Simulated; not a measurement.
The gradient vanishes at this geometry of CH9NSi2 (point group C1).

```xyz
13

Si     2.0161     0.8550    -0.1856
C      0.6189    -0.4326    -0.1701
N     -0.6025     0.1214     0.4204
Si    -2.1772    -0.5261     0.0857
H      3.3046     0.2333    -0.6289
H      1.6741     1.9946    -1.0898
H      2.1928     1.3860     1.2051
H      0.9696    -1.3613     0.3241
H      0.4125    -0.7100    -1.2183
H     -0.4562     0.5413     1.3354
H     -2.3992    -0.4814    -1.3937
H     -2.3852    -1.9539     0.5144
H     -3.1683     0.3338     0.8012
```
Charge 0, spin multiplicity 1.

Q: Minimum or saddle, according to PBE/def2-TZVP, restricted as run?

A: Minimum. Vibrational wavenumbers (cm⁻¹): 55, 122, 132, 190, 219, 400, 491, 547, 662, 673, 718, 794 (the lowest ones).
